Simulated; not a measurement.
Geometry optimisation, RKS PBE0-D4/6-31G.

input.yaml

```yaml
crystal:
  periodic: [false, false, false]
  atoms:
    - { symbol: F, position_ang: [-2.2698, 0.3234, 0.315] }
    - { symbol: B, position_ang: [-0.9121, 0.057, 0.2515] }
    - { symbol: "N", position_ang: [0.5021, 0.047, 0.8632] }
    - { symbol: C, position_ang: [0.4774, -0.3004, -0.4994] }
    - { symbol: F, position_ang: [0.5723, -1.6758, -0.7071] }
    - { symbol: H, position_ang: [0.8241, 1.0637, 0.9428] }
    - { symbol: H, position_ang: [0.867, 0.4171, -1.2117] }
basis:
  gaussian: { orbitals: "6-31G" }
hamiltonian:
  xc: pbe0
  dispersion: d4
relax:
  f_tol: 0.02
  max_steps: 40
scf:
  lower_state_search: "off"
```

Run as:

```bash
$ dft run input.yaml --threads 1 --pin off --max-ram 2048MiB --backend cpu --events-out ev --progress --plain --runs-dir out
```

Q: Where does it end, and by what steps?

A: It converged. Limits of this set-up: no polarisation functions. After 12 steps the energy has fallen by 1.799 eV; H6 moved furthest, 0.53 Å.

```json
{"step": "0", "energy less start (eV)": "0.0000", "largest force component (eV/Å)": "4.441", "accepted": "yes"}
{"step": "1", "energy less start (eV)": "-0.9596", "largest force component (eV/Å)": "3.125", "accepted": "yes"}
{"step": "2", "energy less start (eV)": "-1.4096", "largest force component (eV/Å)": "1.890", "accepted": "yes"}
{"step": "3", "energy less start (eV)": "-1.6365", "largest force component (eV/Å)": "2.199", "accepted": "yes"}
{"step": "4", "energy less start (eV)": "-1.5118", "largest force component (eV/Å)": "2.726", "accepted": "no"}
{"step": "5", "energy less start (eV)": "-1.7395", "largest force component (eV/Å)": "1.091", "accepted": "yes"}
{"step": "6", "energy less start (eV)": "-1.7897", "largest force component (eV/Å)": "0.249", "accepted": "yes"}
{"step": "7", "energy less start (eV)": "-1.7931", "largest force component (eV/Å)": "0.209", "accepted": "yes"}
{"step": "8", "energy less start (eV)": "-1.7989", "largest force component (eV/Å)": "0.038", "accepted": "yes"}
{"step": "9", "energy less start (eV)": "-1.7991", "largest force component (eV/Å)": "0.035", "accepted": "yes"}
{"step": "10", "energy less start (eV)": "-1.7992", "largest force component (eV/Å)": "0.024", "accepted": "yes"}
{"step": "11", "energy less start (eV)": "-1.7992", "largest force component (eV/Å)": "0.035", "accepted": "yes"}
{"step": "12", "energy less start (eV)": "-1.7992", "largest force component (eV/Å)": "0.004", "accepted": "yes"}
```

```xyz
7
Properties=species:S:1:pos:R:3
F -2.249 0.252 0.391
B -0.926 0.153 0.170
N 0.309 0.428 0.685
C 0.337 -0.267 -0.611
F 0.781 -1.615 -0.571
H 0.994 0.757 1.342
H 0.815 0.224 -1.453
```

The run took 23 s on 1 thread of Arm Neoverse V1, on a shared host, peak memory 0.14 GiB.
